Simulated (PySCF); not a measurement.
Molecule: SMILES N#C[Si@H](N)[SiH3], CH₆N₂Si₂.

Atom-mapped SMILES (the numbers label the heavy atoms): `[N:1]#[C:2][Si@H:3]([NH2:4])[SiH3:5]` (H(Xn): hydrogen on atom n).

Geometry PBE0-D3(BJ)/def2-SVP throughout; GIAO in PySCF, gas phase, one conformer, non-relativistic; equivalent atoms averaged; basis pcSseg-2.

For orientation, LC-wPBE gives these absolute shieldings σ: N1 -96.2, N4 253.2, C2 49.4, Si3 404.8, Si5 448.3, H(Si3) 26.53, H(Si5) 27.69, H(N4) 30.62 ppm.

A run gave: N1 -103.6, N4 244.4, C2 46.3, Si3 370.2, Si5 419.8, H(Si3) 25.32, H(Si5) 26.88, H(N4) 30.14 ppm (absolute shieldings σ).

Q: Which functional was used in that run?
A. B97-2
B. B3LYP
C. LDA
D. WP04
E. PBE

A: C. H(Si3) tells them apart best: LDA gives 25.32, B97-2 gives 26.49, WP04 gives 27.33, B3LYP gives 26.49, PBE gives 26.00 ppm.

Timing: 6 timed runs behind this (inputs of 11 atoms) took 24 to 46 s of wall time each (median 28 s), on one thread (processor not recorded).
